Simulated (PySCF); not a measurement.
Ga2(mu-H)2(Cl)4 (Cl₄Ga₂H₂), SMILES [Cl][GaH][Cl].[Cl][GaH][Cl] (of the two monomers; the molecule is their bridged dimer), neutral, multiplicity 1. Atoms are numbered in the order given.

```xyz
8

Ga     0.0000     0.0000     1.2668
Ga     0.0000     0.0000    -1.2668
H      1.2045     0.0000     0.0000
Cl     0.0000     1.8807     2.2634
Cl     0.0000    -1.8807     2.2634
H     -1.2045     0.0000     0.0000
Cl     0.0000     1.8807    -2.2634
Cl     0.0000    -1.8807    -2.2634
```

Coordinates come from a r2SCAN-D4/def2-SVP optimisation. The isomer is the one that the SMILES or the coordinates give; other isomers of the formula were not compared.

Computed with PBE0/pcSseg-1 run with PySCF.

GIAO shieldings, no solvent; atoms alike by connectivity are averaged. δ = σ(ref) − σ: ¹H against TMS (σ = 31.56 ppm); ³⁵Cl against HCl (σ = 945.9 ppm), references at their B3LYP-D3(BJ)/def2-TZVP geometries, non-relativistic (without spin–orbit terms, shifts of atoms bonded to Cl or Br come out too high).

Computed chemical shifts:
```
nucleus               atoms  count  δ (ppm)
-------  ------------------  -----  -------
¹H                   H3, H6      2     6.00
³⁵Cl     Cl4, Cl5, Cl7, Cl8      4     -5.9
```
